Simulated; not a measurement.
The numbers below are computed, except where a source is named.
Exchange energies: the exact (Fock) value of the Kohn-Sham orbitals and density-functional approximations, in hartree. Species: K [Ar] 4s1; Al2+ [Ne] 3s1; Ru3+ [Kr] 4d5; B3+ [He]. Level of theory: non-relativistic Kohn-Sham, exchange-only B88, spin-polarised, spherical densities, point nucleus (a radial shooting solver on a logarithmic mesh with Libxc functionals). Every spin shell is full or empty, so the densities are truly spherical. Functionals are evaluated on that one density, not self-consistently.

[
 {"functional": "exact", "K": "-32.6316", "Al2+": "-17.6477", "Ru3+": "-128.318", "B3+": "-2.89174"},
 {"functional": "LDA", "K": "-30.189", "Al2+": "-16.149", "Ru3+": "-121.68", "B3+": "-2.4853"},
 {"functional": "PBEsol", "K": "-31.548", "Al2+": "-17.005", "Ru3+": "-125.22", "B3+": "-2.7171"},
 {"functional": "RPBE", "K": "-32.619", "Al2+": "-17.675", "Ru3+": "-128.00", "B3+": "-2.8917"},
 {"functional": "PW86", "K": "-32.771", "Al2+": "-17.763", "Ru3+": "-128.12", "B3+": "-2.8947"},
 {"functional": "OPTX", "K": "-32.670", "Al2+": "-17.653", "Ru3+": "-129.69", "B3+": "-2.8820"},
 {"functional": "WC", "K": "-32.152", "Al2+": "-17.352", "Ru3+": "-127.10", "B3+": "-2.7846"},
 {"functional": "AM05", "K": "-30.468", "Al2+": "-16.359", "Ru3+": "-122.18", "B3+": "-2.5784"},
 {"functional": "SOGGA", "K": "-31.537", "Al2+": "-16.996", "Ru3+": "-125.20", "B3+": "-2.7108"},
 {"functional": "APBE", "K": "-32.815", "Al2+": "-17.770", "Ru3+": "-128.71", "B3+": "-2.8879"},
 {"functional": "TPSS", "K": "-32.686", "Al2+": "-17.710", "Ru3+": "-127.99", "B3+": "-2.8971"},
 {"functional": "r2SCAN", "K": "-32.635", "Al2+": "-17.668", "Ru3+": "-128.21", "B3+": "-2.8975"},
 {"functional": "TASK", "K": "-31.658", "Al2+": "-17.162", "Ru3+": "-125.36", "B3+": "-2.8975"}
]

Time and hardware: 4 timed runs behind this took 0.11 to 0.27 s of wall time each, on one thread (processor not recorded).
